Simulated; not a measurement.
The numbers below are computed, except where a source is named.
Dispersion coefficients C6 (hartree bohr^6) between ground-configuration atoms and ions, from the Casimir-Polder integral (3/pi) of alpha_A(iw) alpha_B(iw). Level of theory: non-relativistic Kohn-Sham, LDA (Slater exchange, VWN5 correlation), spin-polarised, spherical densities, point nucleus; open shells are filled with parallel spins first (spin-orbit coupling, left out, can overturn this in heavy ions) (a radial shooting solver on a logarithmic mesh with Libxc functionals). Response by self-consistent Sternheimer equations with the Hartree and adiabatic LDA kernel. For heavy and open-shell atoms this level of theory can miss by tens of per cent.

C6,Sr,Zr2+,Nb3+,Mo4+,Tc5+,Ru6+,Rh7+,Pd8+
Sr,2969,,,,,,,
Zr2+,320.3,59.14,,,,,,
Nb3+,177.6,38.06,25.46,,,,,
Mo4+,117.2,27.26,18.67,13.90,,,,
Tc5+,84.65,20.72,14.42,10.85,8.543,,,
Ru6+,64.56,16.37,11.52,8.743,6.926,5.644,,
Rh7+,51.05,13.29,9.431,7.204,5.736,4.694,3.918,
Pd8+,41.43,11.00,7.864,6.039,4.829,3.966,3.319,2.820

Static polarisabilities (bohr^3): Sr ([Kr] 5s2) 188.5, Zr2+ ([Kr] 4d2) 11.94, Nb3+ ([Kr] 4d2) 5.832, Mo4+ ([Kr] 4d2) 3.634, Tc5+ ([Kr] 4d2) 2.543, Ru6+ ([Kr] 4d2) 1.900, Rh7+ ([Kr] 4d2) 1.480, Pd8+ ([Kr] 4d2) 1.188. The combination rule 2 Ca Cb / ((alpha_b/alpha_a) Ca + (alpha_a/alpha_b) Cb) gives 9.745 for Pd8+-Zr2+, against 11.00 from the integral.

Timing: 8 timed runs behind this needed 0.87 to 0.95 s of wall time each (median 0.89 s), on one thread (processor not recorded).
